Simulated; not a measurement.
Total energies of Cu(NCMe)H (C₂H₄CuN) from the program at PBE-D4/def2-TZVPD, gas phase (1 Eh = 27.2114 eV = 2625.5 kJ/mol). The reference geometry is relaxed at B3LYP-D4/def2-SVP.

```xyz
8

Cu   -2.000    1.252   -1.547
N    -0.654    0.414   -0.516
C     0.163   -0.100    0.121
C     1.191   -0.746    0.921
H     0.788   -1.657    1.388
H     1.537   -0.063    1.712
H     2.048   -1.019    0.286
H    -3.073    1.919   -2.365
```

| state | geometry | energy (Eh) |
| --- | --- | --- |
| charge 0 singlet | reference | -1773.53735 |
| charge -1 doublet | reference | -1773.52461 |
| free Cu atom (doublet) | – | -1640.24452 |
| free N atom (quartet) | – | -54.53224 |
| free C atom (triplet) | – | -37.79605 |
| free H atom (doublet) | – | -0.49962 |

Problem. Work out the vertical electron affinity, to the doublet.

Solution. E(charge 0 singlet) − E(charge -1 doublet) = -1773.53735 − (-1773.52461) = -0.01274 Eh = -0.35 eV; negative, so the extra electron isn't bound.

Problem. What is the binding energy per atom against free atoms?

Solution. Atoms: 1 × (-1640.24452) + 1 × (-54.53224) + 2 × (-37.79605) + 4 × (-0.49962) = -1772.36734 Eh. Binding: -1772.36734 − (-1773.53735) = 1.17001 Eh = 31.84 eV, or 3.98 eV for each of 8 atoms (no zero-point energy, no counterpoise term).

At PBE-D4/def2-TZVPD the highest occupied level of the charge -1 doublet lies above zero (up to 1.93 eV). By energy differences it is unbound by 0.35 eV (vertical, against the charge 0 singlet, at PBE-D4/def2-TZVPD) and held by the finite basis.

Run times: of two timed runs behind this (PBE-D4/def2-TZVPD single point; inputs of 8 atoms), the shorter needed 1.5 s of wall time and the longer 7.5 s, on 4 threads of Arm Neoverse V2. Launch command: `dft run in.yaml --threads 4 --pin off --events-out ev --progress --plain --max-ram 3916MiB`. The hosts were shared, so the times are rough. The program was a development build.
